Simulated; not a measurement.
## CHAlFO−: where a starting geometry ends

The starting geometry of this gas-phase singlet was optimised with GFN2-xTB.

```xyz
5

C    -0.9243    0.4695    1.4588
Al   -0.5843   -0.9230   -0.0140
F    -0.6722   -2.5630   -0.5672
O    -0.4685    1.3906    0.7894
H     0.0963   -0.1368   -1.2927
```

Question: Where would you expect an optimisation with B3LYP-D3(BJ)/def2-SVPD to take it?

Answer: It loosens into AlFH + CO, which stay close as a complex (formulas without charges). Contacts that open: C1–Al2 (2.06 → 2.68 Å).

The energy falls by 0.79 eV over 39 steps:

```tsv
step	E − E(last) (eV)
1	0.789
5	0.098
9	0.059
14	0.058
18	0.058
22	0.053
26	0.041
31	0.010
35	0.000
39	0.000
```

Final geometry (Å):

```yaml
atoms:
  - { symbol: C, position_ang: [-1.0081, 0.6024, 1.5370] }
  - { symbol: Al, position_ang: [-1.1703, -1.0365, -0.5717] }
  - { symbol: F, position_ang: [-0.1061, -2.3637, -0.0965] }
  - { symbol: O, position_ang: [-0.1162, 1.1952, 1.0930] }
  - { symbol: H, position_ang: [-0.1525, -0.1602, -1.5874] }
```

No frequencies were run, so the end isn't proven a minimum. Run with an electronic-structure code, 3.9 min on 1 thread of Intel(R) Xeon(R) Processor @ 2.50GHz (Skylake/Cascade Lake), with other jobs on the host.
